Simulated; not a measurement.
One change: `[F][Zn][CH2]S` becomes `[CH3][Zn][F]`.

PBE0-D4/def2-TZVP geometries, multiplicity 1. Each molecule was computed in one conformer, which needn't be the lowest.

Scalar relativity is left out up to krypton.

| property | `[F][Zn][CH2]S` |
| --- | --- |
| HOMO energy (ωB97M-V/def2-TZVPP) / eV | -8.98 |
| HOMO energy (B3LYP/def2-TZVPP) / eV | -6.62 |
| HOMO–LUMO gap (PBE/def2-TZVPP) / eV | 3.81 |
| ideal-gas entropy at 298 K and 1 bar (rigid rotor, harmonic PBE0-D4/def2-TZVP) / J/(mol·K) | 334 |
| HOMO–LUMO gap (PBE0/def2-TZVPP) / eV | 5.81 |
| LUMO energy (PBE/def2-TZVPP) / eV | -1.87 |

Problem. Give the same properties after the change, and the shifts. (An estimate is asked.)

Solution. The calculation gave: 
```
                                                                                  property  `[CH3][Zn][F]`  shift
                                                     HOMO energy (ωB97M-V/def2-TZVPP) / eV          -11.04  -2.06
                                                       HOMO energy (B3LYP/def2-TZVPP) / eV           -8.61  -1.99
                                                       HOMO–LUMO gap (PBE/def2-TZVPP) / eV            6.27   2.46
ideal-gas entropy at 298 K and 1 bar (rigid rotor, harmonic PBE0-D4/def2-TZVP) / J/(mol·K)             279    -55
                                                      HOMO–LUMO gap (PBE0/def2-TZVPP) / eV            8.27   2.46
                                                         LUMO energy (PBE/def2-TZVPP) / eV           -1.35   0.52
```

With PBE0 the HOMO falls by 1.96 eV and the LUMO rises by 0.50 eV, so the gap widens by about 2.46 eV. PBE moves the HOMO by -1.96 eV and ωB97M-V by -2.06 eV. The zero-point energy changes by -1.6 kJ/mol with -3 modes.

B3LYP here is the variant with VWN-RPA as its local correlation; programs differ in this.

Positive LUMOs are unbound, so they and the gaps depend on the basis.

Wall times of runs on species here (6 to 7 atoms): PBE0-D4/def2-TZVPP single point (2 runs), 0.75 to 2.7 s each; B97M-V/def2-TZVPP single point (2 runs), 2 to 8 s each; wB97M-V/def2-TZVPP single point (2 runs), 2.8 to 9.5 s each; PBE0-D4/def2-TZVP relaxation (2 runs), 5.5 to 19 s each; PBE0-D4/def2-TZVP vibrational analysis (2 runs), 15 to 78 s each. They ran on 4 threads of Intel Xeon 6975P-C (where recorded). Some hosts were shared, and the program was a development build.
